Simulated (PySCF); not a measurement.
# Computed properties of siletan-3-ol (C3H8OSi), SMILES C1(C[SiH2]C1)O

siletan-3-ol (C3H8OSi), SMILES C1C(C[SiH2]1)O. Coordinates come from a TPSSh-D3(BJ)/def2-SVP optimisation. One conformer was computed; it need not be the lowest. All values are computed for the isolated molecule unless a solvent is named; none is compared with measurement here.

**Structure.** All 33 harmonic modes at TPSSh-D3(BJ)/def2-SVP (PySCF) are real, so it is a minimum. With heavy atoms numbered as in [OH:1][CH:2]1[CH2:3][SiH2:4][CH2:5]1, the shortest bond between them is O1–C2 at 1.413 Å and the longest Si4–C5 at 1.902 Å.

**Vibrations.** The strongest infrared lines (harmonic, unscaled, degenerate partners summed) lie at 2254 cm⁻¹ (137 km/mol, H 96 %), 970 cm⁻¹ (129 km/mol, H 92 %), 2248 cm⁻¹ (128 km/mol, H 98 %). The softest mode is at 132 cm⁻¹ and the zero-point energy is 64.7 kcal/mol.

**Electronic structure.** CAM-B3LYP/def2-TZVP (PySCF) places the frontier levels at -8.96 and 1.31 eV, a gap of 10.27 eV, and gives a dipole moment of 1.40 D and a mean polarisability of 64.4 bohr³. PBE/def2-TZVP (PySCF) at the same geometry gives -6.06 and -0.40 eV, so its gap is 4.61 eV narrower. An orbital gap is neither the optical nor the fundamental gap.

**Excitations.** TDA-B3LYP/def2-SVPD (PySCF) has S1 at 6.50 eV (191 nm, f = 0.019, weak); the most intense of the 10 singlets computed lies at 7.80 eV (f = 0.07). T1 (TDA) is at 6.24 eV, 0.26 eV under S1. TDA-PBE/def2-SVPD (PySCF) puts S1 at 5.87 eV. No vertical singlet excitation falls in the visible range (under 3.1 eV).

**NMR.** GIAO shifts at KT2/pcSseg-1 (PySCF) (non-relativistic, atoms alike by connectivity averaged): ¹³C from 26.3 to 76.6 ppm against TMS; ¹H from 1.1 to 5.0 ppm against TMS; ²⁹Si at -60.7 ppm against TMS.

**Solvation.** SMD-ωB97X/def2-SVP (PySCF) gives -3.5 kcal/mol in water, -5.9 kcal/mol in 2-propanol, -4.1 kcal/mol in diethylether (1 M in both phases, gas-phase geometry); of these solvents 2-propanol holds the molecule best.
